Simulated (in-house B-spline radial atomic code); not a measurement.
Successive ionisation energies of neptunium; each step leads to the configuration of the next row (after the last: [Kr] 4d10 4f2). Dirac energy differences include first-order Breit, QED and recoil terms. NIST's values go from ground level to ground level; the uncertainty of those that are theory runs from under 0.1 % in few-electron ions to several per cent in heavy many-electron ones. Computed with a B-spline radial code for spherical atoms: Dirac-Hartree-Fock, average of the configuration, finite nuclei.

| ion | configuration | ionisation energy (eV) | tabulated value (eV) | computed minus tabulated (eV) | highest orbital | largest mean radius (bohr) |
| --- | --- | --- | --- | --- | --- | --- |
| Np37+ | [Kr] 4d10 4f10 | 1633.9 | 1590 | 43.9 | 4f7/2 | 0.33798 |
| Np38+ | [Kr] 4d10 4f9 | 1703.2 | 1670 | 33.2 | 4f7/2 | 0.33582 |
| Np39+ | [Kr] 4d10 4f8 | ? | ? | ? | ? | ? |
| Np40+ | [Kr] 4d10 4f7 | ? | ? | ? | ? | ? |
| Np41+ | [Kr] 4d10 4f6 | 1917.7 | 1910 | 7.7 | 4f7/2 | 0.32972 |
| Np42+ | [Kr] 4d10 4f5 | 1991.2 | 1990 | 1.2 | 4f7/2 | 0.3281 |
| Np43+ | [Kr] 4d10 4f4 | 2065.8 | 2070 | -4.2 | 4f7/2 | 0.32648 |
| Np44+ | [Kr] 4d10 4f3 | 2141.4 | 2140 | 1.4 | 4f7/2 | 0.32486 |

**Question.** Fill in the row of Np39+.

**Answer.** ionisation energy (eV): 1773.7; tabulated value (eV): 1740; computed minus tabulated (eV): 33.7; highest orbital: 4f7/2; largest mean radius (bohr): 0.33367.

**Question.** Fill in the row of Np40+.

**Answer.** ionisation energy (eV): 1845.1; tabulated value (eV): 1820; computed minus tabulated (eV): 25.1; highest orbital: 4f7/2; largest mean radius (bohr): 0.33154.

Where a p, d or f electron is removed, the computed value is a mean over both j, so part of the spin-orbit splitting enters the gap to the tabulated one, beside averaging over terms, missing correlation and the tabulated value's own uncertainty.

Run times: 9 timed runs behind this took 0.75 to 1.4 s of wall time each (median 0.93 s), on one thread (processor not recorded).
